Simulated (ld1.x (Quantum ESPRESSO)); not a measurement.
# P: excitation energies, all-electron against ultrasoft

- Element: P (Z = 15)
- Generator: ld1.x (Quantum ESPRESSO) 7.5
- Type: ultrasoft
- Functional: PBEsol
- Relativity: non-relativistic
- Frozen core: [Ne]
- Valence charge: 5
- Reference configuration: 3s1 3p4
- Partial waves: 3s (bound): rcut 1.65, rcutus 1.90 bohr; 3s channel at -0.45 Ry: rcut 1.65, rcutus 1.90 bohr; 3p (bound): rcut 1.30, rcutus 1.65 bohr; 3p channel at 1.65 Ry: rcut 1.30, rcutus 1.65 bohr
- Local potential: all-electron potential smoothed inside 1.85 bohr (lloc = -1)
- Core correction: Bessel-smoothed model core, default radius (core density twice the valence density)
- Augmentation charge: PSQ, inside the norm-conserving radii

Energies are relative to the spin-unpolarised reference configuration 3s1 3p4; without spin polarisation the order of configurations can differ from experiment. Not all tests gave a result: test run stopped at test 4 of 7 (negative rho).

```tsv
valence configuration	charge	ΔE all-electron (eV)	error AE − PS (meV)
3s2 3p3	0	-8.422	-1.3
3s2 3p2	+1	1.288	-2.3
3s2 3p1	+2	20.412	-6.2
```

Levels in the configuration 3s2 3p2:

```tsv
level	all-electron (eV)	pseudo (eV)
3s	-23.146	-23.145
3p	-14.192	-14.194
```

Time and hardware: the run behind this took 0.67 s of wall time on one thread (processor not recorded).
